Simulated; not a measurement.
The zirconium ion Zr4+, configuration [Ar] 3d9 4s2 4p6 4f1 (not the ground configuration).

Method: Dirac Kohn-Sham, BLYP, spin-unpolarised, spherical densities, point nucleus; open shells are shared between the two j in proportion to 2j + 1; computed with a radial shooting solver on a logarithmic mesh with Libxc functionals.

Energy parts (hartree):
part                       energy
total                 -3588.86432
kinetic                3709.73052
electron-nucleus      -8575.91572
Hartree                1389.33872
exchange-correlation   -112.01784

Orbitals (lengths in bohr, moments of r in powers of bohr; r(max) is where P^2 peaks):
| orbital | occ. | eigenvalue (hartree) | r(max) | small-component weight |
|---|---|---|---|---|
| 1s1/2 | 2 | -657.6906 | 0.02414 | 2.12e-02 |
| 2s1/2 | 2 | -93.58417 | 0.1371 | 4.31e-03 |
| 2p1/2 | 2 | -85.91774 | 0.1070 | 4.31e-03 |
| 2p3/2 | 4 | -82.76090 | 0.1106 | 4.18e-03 |
| 3s1/2 | 2 | -17.40298 | 0.4064 | 1.14e-03 |
| 3p1/2 | 2 | -14.55503 | 0.3938 | 1.09e-03 |
| 3p3/2 | 4 | -14.03909 | 0.4027 | 1.06e-03 |
| 3d3/2 | 3.6 | -9.04136 | 0.3415 | 9.47e-04 |
| 3d5/2 | 5.4 | -8.94535 | 0.3441 | 9.38e-04 |
| 4s1/2 | 2 | -3.89409 | 1.040 | 2.71e-04 |
| 4p1/2 | 2 | -3.06775 | 1.104 | 2.33e-04 |
| 4p3/2 | 4 | -2.98739 | 1.126 | 2.26e-04 |
| 4f5/2 | 0.428571 | -0.75064 | 2.397 | 4.09e-05 |
| 4f7/2 | 0.571429 | -0.75045 | 2.398 | 4.08e-05 |

The highest occupied level is 4f7/2 at -20.421 eV. Summed over all electrons, <r^2> = 27.18 bohr^2, which gives a Langevin (diamagnetic) susceptibility term of -21.5 x 10^-6 cm^3/mol.

Run time: the calculation behind this took 0.15 s of wall time on one thread (processor not recorded).
